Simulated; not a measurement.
Minus the highest occupied eigenvalue as an estimate of the ionisation energy, W to W19+. The LB94 potential has the -1/r tail that LDA and GGA lack but no energy functional. Calculated with a radial shooting solver on a logarithmic mesh with Libxc functionals: scalar-relativistic Kohn-Sham, LB94 model potential, spin-polarised, spherical densities, finite nucleus; open shells are filled with parallel spins first (spin-orbit coupling, left out, can overturn this in heavy ions); Fermi nuclear charge, rms radius 5.3658 fm.

species           configuration     HOMO  -e(HOMO) (eV)  <r> (bohr)  IE, NIST (eV)       kind
W             [Xe] 4f14 5d4 6s2  6s down          8.636        3.10          7.864       exp.
W+            [Xe] 4f14 5d4 6s1    6s up         17.707        2.84           16.4  semi-emp.
W2+               [Xe] 4f14 5d4    5d up         27.045        1.84           26.0  semi-emp.
W3+               [Xe] 4f14 5d3    5d up         39.026        1.73           38.2  semi-emp.
W4+               [Xe] 4f14 5d2    5d up         52.111        1.65           51.6  semi-emp.
W5+               [Xe] 4f14 5d1    5d up         66.202        1.57          64.77  semi-emp.
W6+                   [Xe] 4f14       4f         121.42       0.596          122.0  semi-emp.
W7+                   [Xe] 4f13  5p down         147.40        1.16            141  semi-emp.
W8+      [Kr] 4d10 4f14 5s2 5p4    4f up         164.22       0.587            160  semi-emp.
W9+      [Kr] 4d10 4f14 5s2 5p3    5p up         185.35        1.13            179  semi-emp.
W10+     [Kr] 4d10 4f14 5s2 5p2    5p up         205.62        1.11            209  semi-emp.
W11+     [Kr] 4d10 4f13 5s2 5p2    5p up         229.56        1.08            232  semi-emp.
W12+         [Kr] 4d10 4f14 5s2       4f         258.16       0.571            258  semi-emp.
W13+         [Kr] 4d10 4f13 5s2  4f down         291.80       0.557            291  semi-emp.
W14+         [Kr] 4d10 4f12 5s2  4f down         326.86       0.544            325  semi-emp.
W15+         [Kr] 4d10 4f11 5s2  4f down         363.30       0.532            362  semi-emp.
W16+         [Kr] 4d10 4f11 5s1  4f down         392.56       0.529            388  semi-emp.
W17+             [Kr] 4d10 4f11  4f down         422.08       0.525            421  semi-emp.
W18+             [Kr] 4d10 4f10  4f down         461.32       0.514            462  semi-emp.
W19+              [Kr] 4d10 4f9  4f down         501.79       0.504            503  semi-emp.

Reference values: NIST Atomic Spectra Database (exp. = measured, semi-emp. = semi-empirical, theory = theoretical value adopted there). Open shells are spherical and high-spin; term and fine-structure splittings are not resolved. Spin-orbit splitting is averaged out at the scalar-relativistic level.

Run times: 20 timed runs behind this needed 0.17 to 3 s of wall time each (median 0.2 s), on one thread (processor not recorded).
